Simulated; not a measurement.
Cost and result up the ladder for RuCp(CO)2(CN) (C8H5NO2Ru) (17 atoms). Total charge 0; singlet. Geometry: r2SCAN-D4/def2-SVP.

```xyz
17

Ru   -0.2848    0.3321   -0.4706
C    -0.4616   -0.9273    1.4091
C     0.5614    0.0427    1.6282
C     1.6059   -0.1749    0.6837
C     1.2352   -1.3100   -0.1245
C    -0.0342   -1.7719    0.3225
H    -1.3860   -1.0232    1.9772
H     0.5215    0.8536    2.3550
H     2.5265    0.4019    0.6024
H     1.8309   -1.7464   -0.9261
H    -0.5836   -2.6236   -0.0787
C    -1.9603    0.1142   -1.2578
O    -2.9973   -0.0599   -1.7258
C     0.4230    1.0457   -2.0412
O     0.8960    1.4633   -3.0038
C    -0.8108    2.1648    0.1098
N    -1.0816    3.2191    0.5406
```

The program on 4 threads of Intel Xeon on a shared host. Times are rough, and most runs start from the orbitals of an earlier one. PBE0-D4/def2-TZVP serves as the yardstick here, not as an exact answer. Differences are given only for rows in sets of like size (and for xTB, whose basis is part of the method), since another set adds its own error. Binding counts from free atoms at the same level (Ru quintet, C triplet, H doublet, O triplet, N quartet; other spins of the atoms weren't run), without zero-point energy or a counterpoise term.

In the def2 sets Ru takes a core potential; there is no spin–orbit coupling. LC-ωPBE has ω = 0.4 bohr⁻¹. Correlated methods freeze 11 core orbitals; core or outer-core shells of Ru are correlated, in sets that lack core-valence functions. The rows differ in basis, and correlated rows in double-zeta sets carry the largest basis error.

Correlated methods converge slowly with the basis, most of all in double-zeta sets.

| level | functions | wall time | binding energy per atom (eV) | difference from PBE0-D4/def2-TZVP (eV) | remarks |
| --- | --- | --- | --- | --- | --- |
| PBE-D4/def2-SVP | 210 | 4.2 s | 5.67 | – | – |
| PBE0-D4/def2-SVP | 210 | 6.5 s | 5.43 | – | – |
| MP2/def2-SVP | 210 | 6.5 s | 5.38 | – | test for broken spin undecided |
| PBE-D4/def2-TZVP (with forces) | 411 | 12 s | 5.60 | 0.23 | – |
| LC-ωPBE/def2-TZVP | 411 | 12 s | 5.30 | -0.07 | – |
| HF/def2-TZVP | 411 | 14 s | 3.50 | -1.87 | – |
| r2SCAN-D4/def2-TZVP | 411 | 15 s | 5.37 | 0.00 | – |
| PBE0-D4/def2-TZVP | 411 | 18 s | 5.37 | 0.00 | – |
